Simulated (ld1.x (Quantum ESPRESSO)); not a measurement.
**Cutoff test, einsteinium (Es), TM semilocal**

| Property | Result |
| --- | --- |
| Element | einsteinium (Es) |
| Generator | ld1.x (Quantum ESPRESSO) 7.5 |
| Type | norm-conserving Troullier–Martins (semilocal form) |
| Functional | LDA (PZ) |
| Relativity | scalar-relativistic |
| Frozen core | [Rn] |
| Valence charge | 13 |
| Reference configuration | 5f11 6d0 7s2 7p0 |
| Partial waves | 7s (bound): rc 3.00 bohr; 7p (bound, empty): rc 3.90 bohr; 5f (bound): rc 1.35 bohr; 6d (bound, empty): rc 4.15 bohr |
| Local potential | the d channel |
| Core correction | none |

The pseudo-atom Hamiltonian at the reference potential is diagonalised in spherical Bessel functions j_l(qr) that vanish at 20 bohr, with q² up to the cutoff. All-electron valence levels (Ry): 7s -0.3103, 7p -0.0668, 5f -0.3446, 6d -0.0594.

Q: How do the lowest levels (Ry) of each channel move with the cutoff, and are there ghosts?

A:

| cutoff (Ry) | s #1 | s #2 | p #1 | f #1 | f #2 | d #1 | d #2 | Σ f·Δε (mRy) |
| --- | --- | --- | --- | --- | --- | --- | --- | --- |
| 8 | -0.3086 | 0.0042 | -0.0666 | 0.0766 | 0.2069 | -0.0566 | 0.0644 | 4636.6 |
| 15 | -0.3101 | 0.0040 | -0.0667 | 0.0766 | 0.2067 | -0.0593 | 0.0640 | 4633.4 |
| 21 | -0.3102 | 0.0040 | -0.0667 | 0.0766 | 0.2066 | -0.0594 | 0.0640 | 4633.2 |
| 30 | -0.3103 | 0.0040 | -0.0667 | 0.0766 | 0.2063 | -0.0594 | 0.0640 | 4633.1 |
| 45 | -0.3103 | 0.0040 | -0.0667 | 0.0766 | 0.2055 | -0.0594 | 0.0640 | 4632.8 |
| 60 | -0.3103 | 0.0040 | -0.0667 | 0.0765 | 0.1988 | -0.0594 | 0.0640 | 4631.7 |
| 80 | -0.3103 | 0.0040 | -0.0667 | -0.1146 | 0.0768 | -0.0594 | 0.0640 | 2530.2 |
| 100 | -0.3103 | 0.0040 | -0.0667 | -0.2858 | 0.0767 | -0.0594 | 0.0640 | 646.7 |
| 140 | -0.3103 | 0.0040 | -0.0667 | -0.3426 | 0.0767 | -0.0594 | 0.0640 | 22.2 |
| 200 | -0.3103 | 0.0040 | -0.0667 | -0.3445 | 0.0767 | -0.0594 | 0.0640 | 1.0 |
| 260 | -0.3103 | 0.0040 | -0.0667 | -0.3446 | 0.0767 | -0.0594 | 0.0640 | 0.2 |
| 400 | -0.3103 | 0.0040 | -0.0667 | -0.3446 | 0.0767 | -0.0594 | 0.0640 | 0.0 |

Result: no extra level below or beside the all-electron valence levels (s, p, f, d tested); the semilocal form is local in each channel, so this says nothing of the separable form that plane-wave codes build from it; 10 mRy is reached at 160 Ry and 1 mRy at 200 Ry.

Its largest configuration-test error is -2349 meV.

Time and hardware: the calculation behind this took 3 s of wall time on one thread (processor not recorded).
